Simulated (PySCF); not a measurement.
# Nuclear quadrupole coupling in `CO/C=C/[S@](C)=O`

C4H8O2S.
Atom-mapped SMILES: `[CH3:1][O:2]/[CH:3]=[CH:4]/[S@:5]([CH3:6])=[O:7]` (hydrogens: H8, H9, H10 on C1; H11 on C3; H12 on C4; H13, H14, H15 on C6)

Cartesian coordinates in Å at the GFN2-xTB level; atoms count from 1:
```xyz
15
C4H8O2S angstrom
C      2.6456    0.4096   -0.0342
O      2.0057   -0.8364    0.1313
C      0.7156   -0.9180   -0.2289
C     -0.0880    0.0150   -0.7200
S     -1.7852   -0.4465   -1.1326
C     -2.5314    0.4666    0.3023
O     -1.9069   -1.8674   -0.8087
H      3.6718    0.2713    0.3002
H      2.1635    1.1837    0.5708
H      2.6392    0.7180   -1.0840
H      0.3225   -1.9153   -0.0651
H      0.1748    1.0302   -0.9554
H     -2.0889    0.1014    1.2221
H     -3.5983    0.2697    0.2985
H     -2.3443    1.5260    0.1705
```

Field gradients from the PBE0/pcSseg-1 density (PySCF, non-relativistic), principal values in atomic units, ordered |Vxx| ≤ |Vyy| ≤ |Vzz|:

| atom | Vxx | Vyy | Vzz |
| --- | --- | --- | --- |
| O2 | -0.3636 | -1.4773 | 1.8409 |
| S5 | 0.9864 | 1.0999 | -2.0863 |
| O7 | -0.5646 | -1.1464 | 1.7110 |

Problem. Find the asymmetry η = (Vxx − Vyy)/Vzz and the couplings χ = eQV/h (234.96 MHz × Q in barn × V in au), with Q(17O) = −0.0256 b, Q(33S) = −0.0678 b.

Solution. 
```csv
atom,environment,nucleus,η,χzz (MHz),χxx (MHz),χyy (MHz)
O2,ether oxygen,17O,0.61,-11.07,2.19,8.89
S5,sulfinyl sulfur,33S,0.05,33.24,-15.71,-17.52
O7,sulfinyl oxygen,17O,0.34,-10.29,3.40,6.90
```

Problem. What is Vzz at O7 in SI units (1 au = 9.71736 × 10²¹ V/m²)?

Solution. 1.7110 au = 16.627 × 10²¹ V/m².

Problem. And the gradient at the other heavy atoms, for which no coupling is worked out here?

Solution. 
```json
{"atom": "C1", "environment": "methoxy carbon", "Vzz (au)": "0.432", "η": "0.07"}
{"atom": "C3", "environment": "vinylic carbon bearing oxygen", "Vzz (au)": "-0.429", "η": "0.22"}
{"atom": "C4", "environment": "alkene CH carbon", "Vzz (au)": "0.156", "η": "0.80"}
{"atom": "C6", "environment": "S-methyl carbon", "Vzz (au)": "0.219", "η": "0.21"}
```

Were the hydrogens deuterons (Q(2H) = 0.00286 b), χzz would run from 196 kHz (H10 and H9) to 232 kHz (H12).

One conformer (not necessarily the lowest) at the GFN2-xTB geometry, without solvent, vibrations or thermal averaging. GFN2-xTB bond lengths can be off by several hundredths of an ångström, more for odd bonds, and the gradients follow them. With a basis this small, the couplings can be 20 % off.

The run behind these numbers computed NMR shieldings as well. Hardware: one thread of an AMD EPYC 9R14, no GPU, shared host with 96 logical CPUs at a one-minute load of 16. Cost: 14 s, 0.75 GiB resident at most.
